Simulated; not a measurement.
Spin states of RuH2, started bent 150. Each multiplicity (1, 3, 5, 7) was relaxed separately, from its own PBE0/def2-TZVP with def2 ECPs geometry; that of the singlet:

```xyz
3

Ru    -0.0164     0.0047    -0.6912
H      1.1789    -0.0247     0.3176
H     -1.1625     0.0200     0.3735
```

Charge 0. Energies are electronic, without zero-point terms. Only these multiplicities were tried. The multiplicity alone is fixed; the spatial state is the one that the search reached.

Results with CCSD(T)/def2-TZVP with def2 ECPs (unrestricted):

| state | ΔE (kcal/mol) | <S²> of the reference | point group | bonding | Hessian |
|---|---|---|---|---|---|
| broken-symmetry M_S = 0 state | 8.3 | 1.00 | C2v | same bonds, bent, 97° | minimum |
| triplet | 0.0 | 2.11 | C2v | same bonds, bent, 97° | minimum |
| quintet | 10.2 | 6.04 | C2v | same bonds, bent, 144° | minimum |
| septet | 68.1 | 12.01 | C2v | same bonds, bent, 88° | minimum |

- broken-symmetry M_S = 0 state: distances Ru1–H2 1.569 Å, Ru1–H3 1.569 Å; angles at Ru1 97°.
- triplet: distances Ru1–H2 1.571 Å, Ru1–H3 1.571 Å; angles at Ru1 97°.
- quintet: distances Ru1–H2 1.694 Å, Ru1–H3 1.694 Å; angles at Ru1 144°.
- septet: distances Ru1–H2 1.748 Å, Ru1–H3 1.748 Å; angles at Ru1 88°.

Frozen orbitals beyond the core potentials: 0. Spin–orbit coupling is left out, which matters for heavy atoms.
broken-symmetry M_S = 0 state: With <S²> = 1.00 for the reference, this M_S = 0 solution mixes singlet and triplet and is not a pure singlet.
triplet: <S²> of the reference determinant is 2.11 against 2.00 for a pure state.
